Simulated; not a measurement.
Cd(vinyl)2 (C4H6Cd), relaxed as a singlet with RKS PBE0-D4/def2-SVP, starting from the GFN2-xTB geometry. Force threshold 0.02 eV/Å.

In the def2 sets Cd takes a core potential; there is no spin–orbit coupling.

Start:

Cartesian coordinates in Å:
```
Cd -1.310 0.644 -0.452
C -1.398 -0.057 1.624
C -0.585 -1.078 1.852
H -1.979 0.303 2.473
H 0.036 -1.518 1.068
H -0.482 -1.548 2.828
C 0.204 0.654 -2.037
C 1.439 0.648 -1.557
H 0.102 0.655 -3.122
H 1.650 0.655 -0.485
H 2.323 0.641 -2.192
```

Estimate the energy that the relaxation releases and the steps that it takes.

13.4 kcal/mol, in 25 steps; 36 s on 4 threads of Arm Neoverse V1 on a shared host. The force fell under the threshold at step 11, but the optimiser went on and released 0.003 eV more. No frequencies were taken in this run, so the end may be a saddle point.

Does the start keep its bonding and symmetry?

By distances, no bond broke or formed. The bond that changes most is Cd1–C2, from 2.19 to 2.10 Å (atoms count from 1). Point group C2 at the start, C2 at the end, both within 0.05 Å.

Predict the relaxed structure.


```xyz
11

Cd   -0.4170    0.2077   -0.1428
C    -1.2611   -0.2368    1.7232
C    -1.0498   -1.3767    2.3956
H    -1.9210    0.4986    2.2060
H    -0.4109   -2.1842    2.0172
H    -1.5091   -1.5702    3.3749
C     0.4497    0.6434   -2.0005
C     1.7190    1.0401   -2.1671
H    -0.1538    0.5447   -2.9144
H     2.4174    1.1754   -1.3320
H     2.1366    1.2579   -3.1600
```
Bond lengths: 2 × C–Cd 2.10 Å; 2 × C–C 1.34 Å; 6 × C–H 1.10 Å.
